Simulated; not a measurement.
Values are calculated unless marked as measured or tabulated.
Ra80+, configuration [He] 2s2 2p4. Code: a radial shooting solver on a logarithmic mesh with Libxc functionals. Model: Dirac Kohn-Sham, PBE, spin-unpolarised, spherical densities, point nucleus; open shells are shared between the two j in proportion to 2j + 1.

Normalised radial functions P(r) = r R(r) (large component), r in bohr:

r            2s1/2   2p1/2
0.0007532   0.8640  0.1222
0.0008291   0.9226  0.1333
0.0009054   0.9790  0.1444
0.0009966   1.0436  0.1578
0.001097    1.1113  0.1727
0.001198    1.1761  0.1877
0.001319    1.2497  0.2059
0.001452    1.3260  0.2260
0.001598    1.4048  0.2485
0.001745    1.4791  0.2713
0.001921    1.5617  0.2990
0.002114    1.6456  0.3298
0.002309    1.7230  0.3614
0.002541    1.8071  0.3996
0.002797    1.8899  0.4425
0.003055    1.9635  0.4862
0.003362    2.0401  0.5394
0.003701    2.1111  0.5989
0.004042    2.1695  0.6596
0.004449    2.2239  0.7333
0.004897    2.2661  0.8156
0.005348    2.2917  0.8993
0.005886    2.3025  1.0004
0.006479    2.2920  1.1126
0.007075    2.2606  1.2258
0.007788    2.1992  1.3613
0.008573    2.1056  1.5099
0.009362    1.9884  1.6580
0.01031     1.8230  1.8326
0.01134     1.6152  2.0204
0.01249     1.3625  2.2209
0.01363     1.0903  2.4145
0.01501     0.7486  2.6347
0.01652     0.3617  2.8612
0.01804    -0.0300  3.0713
0.01986    -0.4924  3.2986
0.02186    -0.9835  3.5180
0.02387    -1.4497  3.7065
0.02628    -1.9629  3.8908
0.02892    -2.4653  4.0446
0.03158    -2.9006  4.1510
0.03477    -3.3296  4.2212
0.03827    -3.6912  4.2355
0.04179    -3.9472  4.1936
0.046      -4.1288  4.0838
0.05063    -4.1970  3.9057
0.05529    -4.1546  3.6841
0.06086    -3.9952  3.3848
0.067      -3.7268  3.0355
0.07316    -3.3999  2.6836
0.08053    -2.9774  2.2812
0.08864    -2.5145  1.8778
0.09758    -2.0423  1.4919
0.1066     -1.6263  1.1677
0.1173     -1.2141  0.8578
0.1291     -0.8623  0.6012
0.141      -0.6009  0.4147
0.1552     -0.3828  0.2619
0.1708     -0.2286  0.1554
0.1865     -0.1339  0.0906
0.2053     -0.0694  0.0468

2s1/2: eigenvalue -27344 eV, 1 radial node at r = 0.0179 bohr, <r> = 0.0591 bohr, 90 % of the charge inside 0.0929 bohr. 2p1/2: eigenvalue -26850 eV, 0 radial nodes, <r> = 0.0479 bohr, 90 % of the charge inside 0.0804 bohr.

Cost: the run behind this took 0.04 s of wall time on one thread (processor not recorded).
